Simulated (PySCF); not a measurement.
Correlation energy of Cl⁻ (chlorine, charge -1)

[Ar], closed-shell 1S. Computed with PySCF 2.14 in dyall-acv3z (19s12p6d4f, 113 functions), with the non-relativistic Hamiltonian (point nucleus). Frozen: 1s2; 16 electrons correlated; the 18 highest virtual orbitals of each spin left out.

| level | correlation energy (mhartree) |
| --- | --- |
| CCSD | -540.28 |
| (T) | -12.98 |
| CCSD(T) | -553.26 |

Diagnostics: T1 = 0.0046, D1 = 0.0093, largest double amplitude 0.031.

Cost of the coupled-cluster step: roughly 19 core-seconds, for 16 correlated electrons.
